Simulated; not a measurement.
Reactions of `CN[SiH](C)O`.

Calculated with an electronic-structure code (gas phase, PBE0-D4/def2-TZVP geometries, no zero-point term in ΔE). CCSD(T)/CBS is the MP2 limit (def2-TZVPP, def2-QZVPP) plus CCSD(T) − MP2 in def2-TZVPP, frozen cores. This one scheme is used for every species. DFT in def2-TZVPP. B3LYP here is the variant with VWN-RPA as its local correlation; programs differ in this. Scalar relativity is left out up to krypton. One conformer a species, not always the lowest.

| reaction | CCSD(T)/CBS(def2) (kJ/mol) |
| --- | --- |
| `CN[SiH](C)O` + `O[SiH2]N[SiH2][AlH2]` → `C[SiH](O)N[SiH2]O` + `CN[SiH2][AlH2]` | ? |
| `CN[SiH](C)O` + `O[SiH2]O` → `C[SiH](O)[SiH](O)O` + CH₃NH₂ | ? |
| `CN[SiH](C)O` + `C[S][Zn][SH]` → `C[S][Zn][S]C` + `CN[SiH2]O` | 77 |
| `CN[SiH](C)O` + H₂ → `C[SiH2]O` + CH₃NH₂ | 53 |
| `CN[SiH](C)O` + `C=C[SiH](O)O` → `C=C[Si@@H](O)O[Si@@H](C)O` + CH₃NH₂ | -66 |
| `CN[SiH](C)O` + `O[SiH](O)O` → `C[SiH](O)O[SiH](O)O` + CH₃NH₂ | -70 |
| `CN[SiH](C)O` + `COCC#N` → `CCOCC#N` + `C[SiH](N)O` | ? |
| `CN[SiH](C)O` + `CB(N)Cl` → `CNB(C)Cl` + `CN[SiH2]O` | 82 |
| `CN[SiH](C)O` + `FCS` → `CSCF` + `C[SiH](N)O` | -39 |

Fill in the missing values. (Best estimate.)

The program gave: `CN[SiH](C)O` + `O[SiH2]N[SiH2][AlH2]` → `C[SiH](O)N[SiH2]O` + `CN[SiH2][AlH2]`: +3.2 kJ/mol; `CN[SiH](C)O` + `O[SiH2]O` → `C[SiH](O)[SiH](O)O` + CH₃NH₂: +90.0 kJ/mol; `CN[SiH](C)O` + `COCC#N` → `CCOCC#N` + `C[SiH](N)O`: -48.6 kJ/mol.

Largest T1 diagnostic: 0.014, for `C[S][Zn][SH]`.

Wall times of runs on species here (2 to 18 atoms): PBE0-D4/def2-TZVPP single point (23 runs), 0.05 to 9 s each on 2 to 4 threads, plus one NVIDIA H100 GPU for 6 of the runs; PBE0-D4/def2-TZVP vibrational analysis (16 runs), 0.15 s to 5.5 min each on 2 to 4 threads, plus one NVIDIA H100 GPU for one of the runs. They ran on various AMD EPYC and Arm Neoverse processors (where recorded). Some hosts and some GPUs were shared, so the times are rough. The program was a development build.
